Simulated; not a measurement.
Correlation energies from several functionals, in hartree. Species: At2+ [Hg] 6p3; Hf57+ [Ne] 3s2 3p3; Rh4+ [Kr] 4d5. Method: non-relativistic Kohn-Sham, LDA (Slater exchange, Perdew-Wang correlation), spin-polarised, spherical densities, point nucleus; computed with a radial shooting solver on a logarithmic mesh with Libxc functionals. Every spin shell is full or empty, so the densities are truly spherical. Functionals are evaluated on that one density, not self-consistently.

functional,At2+,Hf57+,Rh4+
PW92,-8.7636,-1.9256,-3.9652
PZ,-8.7701,-1.9208,-3.9565
Wigner,-4.4390,-0.75927,-2.1127
Chachiyo,-8.6692,-1.9028,-3.9077
LYP,-4.5303,-0.77193,-2.0688
P86,-5.8021,-1.1360,-2.4444
PW91,-5.5414,-0.81905,-2.3418
TPSS,-5.1593,-0.66816,-2.1590
revTPSS,-5.2011,-0.67549,-2.1838
SCAN,-5.1941,-0.68908,-2.1420
B95,-6.4295,-1.1027,-2.6365

Run times: 3 timed runs behind this took 0.11 to 0.31 s of wall time each, on one thread (processor not recorded).
